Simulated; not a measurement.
Reactions of C₂H₇BS, SMILES `CCBS`.

Gas-phase electronic energies from the program, PBE0-D4/def2-TZVP geometries. CCSD(T)/CBS is the MP2 limit (def2-TZVPP, def2-QZVPP) plus CCSD(T) − MP2 in def2-TZVPP, frozen cores. This one scheme is used for every species. Functionals use def2-TZVPP. For Ge, Se outer-core shells are correlated without core-valence functions, which leaves a few kJ/mol of doubt a bond. Scalar relativity is left out up to krypton. Each species was taken in one conformer, which may not be the lowest.

| reaction | CCSD(T)/CBS(def2) (eV) |
| --- | --- |
| `CCBS` + H₂Se → `CCB[SeH]` + H₂S | ? |
| `CCBS` + CH₃SH → `CSBS` + `CC` | -0.85 |
| `CCBS` + H₂O → `OBS` + `CC` | ? |
| `CCBS` + GeH₄ → `CC[BH][GeH3]` + H₂S | ? |
| `CCBS` + `N[SiH](N)S` → `CN[SiH](N)S` + `CBS` | 0.31 |
| `CCBS` + `CCCl` → `CC(Cl)BS` + `CC` | -0.01 |
| `CCBS` + `O[SiH]([SiH3])S` → `CO[SiH]([SiH3])S` + `CBS` | 0.39 |
| `CCBS` + `[SiH3]S` → `CCS[SiH3]` + `BS` | 0.47 |
| `CCBS` + CH₃OH → `COBS` + `CC` | -1.31 |
| `CCBS` + `CB[SiH3]` → `CB([SiH3])BS` + `CC` | -0.05 |

Task: Fill in the missing values. (An estimate is asked.)

Result: The calculation gave: `CCBS` + H₂Se → `CCB[SeH]` + H₂S: +0.03 eV; `CCBS` + H₂O → `OBS` + `CC`: -1.21 eV; `CCBS` + GeH₄ → `CC[BH][GeH3]` + H₂S: +1.05 eV.

Largest T1 diagnostic: 0.015, for `BS`.

Wall-clock times of runs on species here (3 to 13 atoms): PBE0-D4/def2-TZVPP single point (25 runs), 0.2 to 14 s each; PBE0-D4/def2-TZVP vibrational analysis (20 runs), 0.8 s to 10 min each. They ran on 2 to 4 threads of various AMD EPYC, Arm Neoverse and Intel Xeon processors (where recorded). Some hosts were shared with other jobs. The program was a development build.
